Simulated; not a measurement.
Consider the formal exchange of groups at the Si–S bond: `OCS[SiH2]S` + `CCC` → `CCC[SiH2]S` + `OCS`.

Computed with an electronic-structure code on PBE0-D4/def2-TZVP structures; ΔE is electronic, products minus reactants. CCSD(T)/CBS adds triple-zeta CCSD(T) − MP2 to the extrapolated MP2 energy (def2 sets, frozen cores). DFT in def2-TZVPP. One conformer a species, not always the lowest.

```json
{"level": "PBE-D4", "ΔE (kJ/mol)": "87.5", "difference from CCSD(T)/CBS": "9.3"}
{"level": "PBE0-D4", "ΔE (kJ/mol)": "83.9", "difference from CCSD(T)/CBS": "5.7"}
{"level": "ωB97X-V", "ΔE (kJ/mol)": "76.3", "difference from CCSD(T)/CBS": "-1.9"}
{"level": "PBE", "ΔE (kJ/mol)": "85.0", "difference from CCSD(T)/CBS": "6.8"}
{"level": "PBE0", "ΔE (kJ/mol)": "81.8", "difference from CCSD(T)/CBS": "3.6"}
{"level": "HF/def2-TZVPP", "ΔE (kJ/mol)": "69.2", "difference from CCSD(T)/CBS": "-9.0"}
{"level": "SCS-MP2/def2-TZVPP", "ΔE (kJ/mol)": "75.7", "difference from CCSD(T)/CBS": "-2.5"}
{"level": "CCSD(T)/def2-TZVPP", "ΔE (kJ/mol)": "75.3", "difference from CCSD(T)/CBS": "-2.9"}
{"level": "HF/def2-QZVPP", "ΔE (kJ/mol)": "68.2", "difference from CCSD(T)/CBS": "-10.0"}
{"level": "MP2/def2-QZVPP", "ΔE (kJ/mol)": "81.1", "difference from CCSD(T)/CBS": "2.9"}
{"level": "CCSD(T)/CBS", "ΔE (kJ/mol)": "78.2", "difference from CCSD(T)/CBS": "0"}
```

Largest T1 diagnostic among the species: 0.012.

In def2-TZVPP, CCSD(T) changes the Hartree–Fock value by +6.0 kJ/mol (the triples alone add +3.5 kJ/mol) and MP2 changes it by +10.6 kJ/mol. The D4 term adds +4.5 kJ/mol with B3LYP and +2.1 kJ/mol with PBE0; it sums over pairs of atoms, weighted by their polarisabilities, and B3LYP, whose exchange is more repulsive, gets the larger term. From PBE to PBE0 (25 % exact exchange), in def2-TZVPP and without D4, ΔE moves by −3.2 kJ/mol.

B3LYP here is the variant with VWN-RPA as its local correlation; programs differ in this.

CCSD(T)/CBS has its own doubt, a few kJ/mol and more with outer-core shells, so smaller differences from it don't rank the levels.

Wall times of runs on species here (7 to 15 atoms): PBE0-D4/def2-TZVPP single point (4 runs), 1.2 to 3 s each on 2 to 4 threads, plus one NVIDIA H100 GPU for one of the runs; wB97X-V/def2-TZVPP single point (4 runs), 3 to 7.5 s each on 2 to 4 threads, plus one NVIDIA H100 GPU for one of the runs; MP2/def2-QZVPP single point (4 runs), 4.8 to 22 s each on 2 to 4 threads, plus one NVIDIA H100 GPU for one of the runs; PBE0-D4/def2-TZVP vibrational analysis (2 runs), 35 s to 1.7 min each on 2 threads. They ran on AMD EPYC 7R13 or Intel Xeon Platinum 8488C (where recorded). Some hosts and some GPUs were shared, and the program was a development build.
